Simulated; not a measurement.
Consider the redistribution: `CNB(F)[SiH2]Cl` + `C[SiH](N)S` → `NB(F)[SiH2]Cl` + `CN[SiH](C)S`.

Isolated molecules relaxed with PBE0-D4/def2-TZVP; ΔE leaves out vibrations. CCSD(T)/CBS is the MP2 limit (def2-TZVPP, def2-QZVPP) plus CCSD(T) − MP2 in def2-TZVPP, frozen cores. DFT in def2-TZVPP. B3LYP here is the variant with VWN-RPA as its local correlation; programs differ in this. One conformer a species, not always the lowest.

`CNB(F)[SiH2]Cl`:

Z-matrix (Å, degrees):
```
C
N 1 1.447
H 1 1.093 2 111.2
H 1 1.093 2 111.2 3 120.8
H 1 1.089 2 109.3 3 -119.6
B 2 1.385 1 126.8 3 119.7
H 2 1.009 1 115.4 3 -60.3
Si 6 2.024 2 120.3 1 179.9
F 6 1.345 2 119.8 1 -0.0
Cl 8 2.080 6 107.4 2 0.2
H 8 1.486 6 113.6 2 -117.8
H 8 1.486 6 113.6 2 118.2
```

`C[SiH](N)S`:

Z-matrix (Å, degrees):
```
C
Si 1 1.860
H 1 1.092 2 110.3
H 1 1.094 2 111.0 3 119.5
H 1 1.092 2 110.7 3 -119.8
N 2 1.709 1 107.8 3 178.2
S 2 2.146 1 113.8 3 61.9
H 2 1.493 1 109.0 3 -55.1
H 6 1.006 2 121.8 1 -176.0
H 6 1.006 2 121.3 1 30.1
H 7 1.343 2 94.1 1 -95.6
```

`NB(F)[SiH2]Cl`:

```xyz
9

N    -1.011    1.080    0.663
B    -0.816   -0.197    0.161
F    -1.842   -1.061    0.147
Si    0.993   -0.773   -0.551
Cl    2.293    0.833   -0.342
H    -0.269    1.759    0.692
H    -1.895    1.401    1.025
H     1.581   -1.913    0.198
H     0.966   -1.129   -1.993
```

`CN[SiH](C)S`:

```xyz
14

C    -1.524    1.292   -0.389
N    -1.161   -0.107   -0.327
Si    0.252   -0.753    0.388
C     1.688    0.387    0.065
S     0.460   -2.683   -0.526
H    -2.127    1.625    0.466
H    -2.085    1.509   -1.302
H    -0.623    1.908   -0.415
H    -1.944   -0.734   -0.430
H     0.190   -1.014    1.859
H     2.609   -0.082    0.418
H     1.796    0.593   -1.002
H     1.575    1.336    0.596
H     0.895   -3.277    0.597
```

(1) Is it downhill or uphill in electronic energy at CCSD(T)/CBS, and by how much? (Best estimate.)

(2) What do these levels give: r2SCAN-D4, PBE0-D4, B3LYP-D4, B2PLYP, PBE, PBE0, B3LYP, SCS-MP2/def2-TZVPP, SCS-MP2/def2-QZVPP, HF/CBS(def2), MP2/CBS(def2), CCSD/CBS(def2)? (Estimate.)

Largest T1 diagnostic among the species: 0.012.

Results:

(1) Computed: Uphill: ΔE = +12.8 kJ/mol.

(2) Computed: r2SCAN-D4 12.4, PBE0-D4 11.0, B3LYP-D4 10.7, B2PLYP 12.5, PBE 12.5, PBE0 12.3, B3LYP 12.9, SCS-MP2/def2-TZVPP 11.7, SCS-MP2/def2-QZVPP 12.3, HF/CBS(def2) 11.9, MP2/CBS(def2) 12.6, CCSD/CBS(def2) 12.7 kJ/mol.

Wall-clock times of runs on species here (9 to 14 atoms): PBE0-D4/def2-TZVPP single point (4 runs), 2.1 to 4.3 s each on 2 to 4 threads, plus one NVIDIA H100 GPU for one of the runs; r2SCAN-D4/def2-TZVPP single point (4 runs), 3.2 to 6.5 s each on 2 to 4 threads, plus one NVIDIA H100 GPU for one of the runs; PBE0-D4/def2-TZVP relaxation (4 runs), 15 to 41 s each on 2 to 4 threads, plus one NVIDIA H100 GPU for one of the runs; PBE0-D4/def2-TZVP vibrational analysis, 4.4 min on 4 threads. They ran on various AMD EPYC and Arm Neoverse processors. The hosts and some GPUs were shared, and the program was a development build.
